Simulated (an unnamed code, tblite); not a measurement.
Cost and result up the ladder for [closo-1-(SMe)B5H4]2- (CH7B5S²⁻) (14 atoms). Charge -2, multiplicity 1. Geometry: PBE-D4/def2-SVPD.

```xyz
14

B     0.9011   -0.5302    1.6427
B     0.0285    1.0013    1.1506
B    -0.1522   -0.4906    0.3551
B     1.6520    1.0081    1.5378
B     1.3339    0.2520    0.0639
H     1.1152   -1.4082    2.4850
H    -0.8588    1.8390    1.3395
S    -1.4321   -1.5586   -0.4781
C    -1.7300   -0.6530   -2.0613
H    -2.0960    0.3749   -1.8531
H    -2.4852   -1.1999   -2.6730
H    -0.7811   -0.5668   -2.6315
H     2.5174    1.6640    2.1070
H     1.9874    0.2681   -0.9845
```

The unnamed code on 4 threads of Intel Xeon on a shared host; xTB runs through tblite. Times are rough, summed over both states, and most runs start from the orbitals of an earlier one. PBE-QIDH/def2-TZVPD serves as the yardstick here, not as an exact answer. The other state is a doublet.

The xTB rows come from tblite. Correlated methods freeze 11 core orbitals. A multiply charged anion in the gas phase is held together partly by the finite basis. Removing one electron lowers the energy by 2.27 eV at PBE0-D4/def2-TZVPD, so it isn't bound.

Raw xTB energies of ions are shifted by several eV.

```json
{"level": "GFN1-xTB", "functions": "47", "vertical IE (eV)": "1.70", "difference from PBE-QIDH/def2-TZVPD (eV)": "3.89", "remarks": "–"}
{"level": "PBE-D4/def2-TZVPD (with forces)", "functions": "331", "vertical IE (eV)": "-2.24", "difference from PBE-QIDH/def2-TZVPD (eV)": "-0.05", "remarks": "HOMO above zero (-2 singlet)"}
{"level": "PBE-QIDH/def2-TZVPD", "functions": "331", "vertical IE (eV)": "-2.19", "difference from PBE-QIDH/def2-TZVPD (eV)": "0.00", "remarks": "–"}
{"level": "GFN2-xTB", "functions": "40", "vertical IE (eV)": "0.03", "difference from PBE-QIDH/def2-TZVPD (eV)": "2.22", "remarks": "–"}
```

(1) Estimate how long each takes.

Answers

(1) PBE-D4/def2-TZVPD (with forces) 20 s; PBE-QIDH/def2-TZVPD 64 s. On shared hardware such times vary by a factor of up to 3.
